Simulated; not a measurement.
Results of a calculation; reference values are marked as such.
Exchange energies: the exact (Fock) value of the Kohn-Sham orbitals and density-functional approximations, as 100 (|E| - |E exact|)/|E exact|, negative where the magnitude is too small. Species: Tl13+ [Xe] 4f14; Lr2+ [Rn] 5f14 7s1; Es89+ [Ne]. Code: a radial shooting solver on a logarithmic mesh with Libxc functionals. Model: non-relativistic Kohn-Sham, r2SCAN, spin-polarised, spherical densities, point nucleus; meta-GGA in the generalised Kohn-Sham scheme. Every spin shell is full or empty, so the densities are truly spherical. Functionals are evaluated on that one density, not self-consistently.

| functional | Tl13+ | Lr2+ | Es89+ |
|---|---|---|---|
| exact (hartree) | -343.477 | -519.571 | -167.874 |
| LDA | -3.84 | -3.37 | -8.06 |
| PBEsol | -1.80 | -1.60 | -3.78 |
| revPBE | -0.24 | -0.24 | -0.59 |
| PW91 | +0.05 | +0.06 | -0.65 |
| PW86 | -0.36 | -0.45 | -0.27 |
| OPTX | +1.91 | +2.21 | +0.03 |
| WC | -0.62 | -0.54 | -1.97 |
| AM05 | -3.62 | -3.21 | -6.97 |
| SOGGA | -1.81 | -1.61 | -3.85 |
| APBE | +0.26 | +0.21 | -0.03 |
| revTPSS | -0.90 | -0.86 | -1.01 |
| Tao-Mo | -0.83 | -0.81 | -0.80 |

Timing: 3 timed runs behind this took 0.09 to 0.38 s of wall time each, on one thread (processor not recorded).
